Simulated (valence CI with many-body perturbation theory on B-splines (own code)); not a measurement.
The numbers below are computed, except where a source is named.
## Hyperfine factors and g values of Ac XXVII

Level of theory: configuration interaction combined with many-body perturbation theory (CI+MBPT): three valence electrons over a frozen Dirac-Fock core [Kr] 4d10 4f14, a basis of 11 s, 11 p, 10 d, 8 f, 5 g, 2 h functions for each j, with the one-electron correlation potential Σ1, the two-electron term Σ2, the three-electron term Σ3, Breit, model QED; selected CI, second order for the rest, scaled by the run's own slope (own B-spline code, finite nucleus).

The last digits are not significant, and no measured levels were compared; by estimate large intervals hold to a few tenths of a per cent, small ones and those within an open d or f shell to about a per cent. The list stops below the first excitations out of the core.

A/g_I is the dipole constant over the nuclear g factor μ/I (μ in nuclear magnetons, uniformly magnetised nucleus), B/Q the quadrupole constant per barn. Both hold the static response of the core; the bare values leave it out. Large factors of s and p1/2 electrons are usually good to 5 to 10 %; those of open d and f shells near neutrality can be off by tens of per cent, and small factors of p3/2, d and f electrons come from cancelling terms and can be off by a factor of two or in sign, in half-filled shells by more. B is blank for J = 1/2, where it vanishes, and for nearly pure S terms. Energies count from the lowest level.

Levels are named by their leading jj configuration (3d3/2^4 stands for four electrons in 3d with j = 3/2), which in mixed levels can hold well under half, so a name can repeat and another be missing. Letters in brackets count levels of one name in rising energy.

```
                     Level  E (cm⁻¹)      g  A/g_I (MHz)  A/g_I bare  B/Q (MHz/b)  B/Q bare
        (5s^2 5p1/2) J=1/2         0  0.663       329000      316000                       
        (5s^2 5p3/2) J=3/2    452280  1.332        25600       23400        56100     53000
        (5s 5p1/2^2) J=1/2    487470  2.187       990000      946000                       
(5s 5p1/2 5p3/2) J=3/2 [a]    880150  1.658       224000      213000        46000     43400
    (5s 5p1/2 5p3/2) J=5/2    918870  1.361       282000      269000        36900     34800
(5s 5p1/2 5p3/2) J=3/2 [b]    970150  0.986        -1500       -2180        38100     36100
    (5s 5p1/2 5p3/2) J=1/2    978080  1.239      -369000     -354000
```

Take the isotope of mass number 227, with I = 3/2, μ = 1.1 μN and Q = 1.74 b. What is the hyperfine structure of (5s 5p1/2 5p3/2) J=1/2?

From the table A = -270000 MHz. Shifts from the centre of gravity in MHz: F = 1: 338000, F = 2: -202000.

The run behind this needed 1.7 min on one thread of Arm Neoverse V2. The host was shared with other jobs, which can slow a run.
